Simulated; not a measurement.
The seaborgium ion Sg3+, configuration [Rn] 5f14 6d3. All-electron calculation, scalar-relativistic Kohn-Sham, LDA (Slater exchange, Perdew-Wang correlation), spin-polarised, spherical densities, finite nucleus; open shells are filled with parallel spins first (spin-orbit coupling, left out, can overturn this in heavy ions); Fermi nuclear charge, rms radius 5.97 fm (estimated from 0.836 A^(1/3) + 0.57 fm). Program: a radial shooting solver on a logarithmic mesh with Libxc functionals.

X-ray form factor f0, the Fourier transform of the density (f0(0) = 103):

sin(theta)/lambda (1/angstrom),f0 (electrons)
0.05,102.068
0.1,99.449
0.15,95.586
0.2,91.003
0.25,86.143
0.3,81.315
0.4,72.390
0.5,64.789
0.6,58.464
0.8,48.764
1,41.772
1.25,35.363
1.5,30.379
2,22.536

Run time: the run behind this took 0.36 s (wall time) on one thread of Arm Neoverse V2. The host was shared, so the time is rough.
